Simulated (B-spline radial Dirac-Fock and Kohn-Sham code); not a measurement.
What relativity does to the binding energies of Po³⁶⁺

System: polonium as Po³⁶⁺ in the configuration 1s2 2s2 2p6 3s2 3p6 3d10 4s2 4p6 4d10 4f2.

Both columns are ΔSCF binding energies of the configuration average from a radial atomic solver: non-relativistic Hartree-Fock with a point nucleus, and Dirac-Fock with a finite nucleus and the Coulomb interaction alone, averaged over the two j levels with weights 2j+1.

```tsv
shell	Hartree-Fock (eV)	Dirac-Fock (eV)	shift (eV)	shift (%)
1s	85053.5	95087.6	+10034.12	+11.80
2s	15741.1	18465.1	+2723.96	+17.30
2p	15200.6	16130.8	+930.20	+6.12
3s	4917.5	5621.1	+703.60	+14.31
3p	4662.1	4934.2	+272.13	+5.84
3d	4193.0	4176.0	-17.05	-0.41
4s	2085.5	2303.8	+218.39	+10.47
4p	1968.2	2055.9	+87.67	+4.45
4d	1753.7	1755.9	+2.17	+0.12
4f	1499.5	1481.5	-17.96	-1.20
```

Relativity binds 1s, 2s, 2p, 3s, 3p, 4s, 4p, 4d more strongly, among those listed most of all 2s in relative terms, and 3d, 4f more weakly, because the contracted s and p shells screen the nucleus better.

Values without a named source are computed, but for edge energies of neutral atoms, which are taken from tables.
